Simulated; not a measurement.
Start from `B[CH2][Zn][GaH2]` and change one atom or group to get `B[CH2][Zn][AlH][SiH3]`.

PBE0-D4/def2-TZVP geometries, multiplicity 1. Each molecule was computed in one conformer, which needn't be the lowest.

Scalar relativity is left out up to krypton.

| property | `B[CH2][Zn][GaH2]` |
| --- | --- |
| LUMO energy (PBE0/def2-TZVPP) / eV | -2.57 |
| LUMO energy (PBE/def2-TZVPP) / eV | -3.36 |
| HOMO energy (PBE/def2-TZVPP) / eV | -5.93 |
| HOMO–LUMO gap (PBE0/def2-TZVPP) / eV | 4.26 |
| HOMO energy (B3LYP/def2-TZVPP) / eV | -6.63 |
| HOMO–LUMO gap (PBE/def2-TZVPP) / eV | 2.57 |

(1) What does the change do to each property? (Estimate.)

Answers

(1) The calculation gave: 
| property | `B[CH2][Zn][AlH][SiH3]` | shift |
| --- | --- | --- |
| LUMO energy (PBE0/def2-TZVPP) / eV | -2.80 | -0.23 |
| LUMO energy (PBE/def2-TZVPP) / eV | -3.54 | -0.18 |
| HOMO energy (PBE/def2-TZVPP) / eV | -5.81 | 0.12 |
| HOMO–LUMO gap (PBE0/def2-TZVPP) / eV | 3.88 | -0.38 |
| HOMO energy (B3LYP/def2-TZVPP) / eV | -6.48 | 0.15 |
| HOMO–LUMO gap (PBE/def2-TZVPP) / eV | 2.27 | -0.30 |

With PBE0 the HOMO rises by 0.15 eV and the LUMO falls by 0.23 eV, so the gap narrows by about 0.38 eV. PBE moves the HOMO by 0.12 eV and ωB97M-V by 0.24 eV.

B3LYP here is the variant with VWN-RPA as its local correlation; programs differ in this.

Wall times of runs on species here (10 to 13 atoms): PBE0-D4/def2-TZVPP single point (2 runs), 2.4 to 3.8 s each on 2 to 4 threads, plus one NVIDIA H100 GPU for one of the runs; PBE0-D4/def2-TZVP vibrational analysis (2 runs), 73 s to 2.3 min each on 2 to 4 threads, plus one NVIDIA H100 GPU for one of the runs. They ran on AMD EPYC 7R13 or Arm Neoverse V2. The hosts and some GPUs were shared with other jobs. The program was a development build.
